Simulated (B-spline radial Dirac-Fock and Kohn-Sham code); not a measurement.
The computed values come from a radial finite-basis atomic code: Dirac-Fock energy differences between relaxed states, corrected for Breit and QED terms. Electron correlation is not included.

Question: An atom or ion in its tabulated ground configuration has these computed binding energies (the last is its least bound level). Which is it?

```
level  binding energy (eV)
   2s              18633.6
2p1/2              17935.9
   3s               5837.0
3p3/2               4967.3
   4s               2489.2
4p3/2               2181.9
   4d               1939.9
```

Answer: Po³⁹⁺: Z = 84 with 45 electrons, [Kr] 4d9.

Question: Identify the element and charge state from the binding energies below (tabulated ground configuration; the least bound level is included).

```tsv
level	binding energy (eV)
K	29138.9
L1	5413.6
L2	5116.0
L3	4905.6
M1	1832.5
M2	1712.6
M4,5	1489.1
```

Answer: In²⁷⁺: Z = 49 with 22 electrons, [Ar] 3d4. The hydrogen-like estimate √(E/Ry) = 46.3 for the K level lies 2.7 below Z (screening lowers it, relativity raises it); the outermost level, at 1489.1 eV, points to the charge.
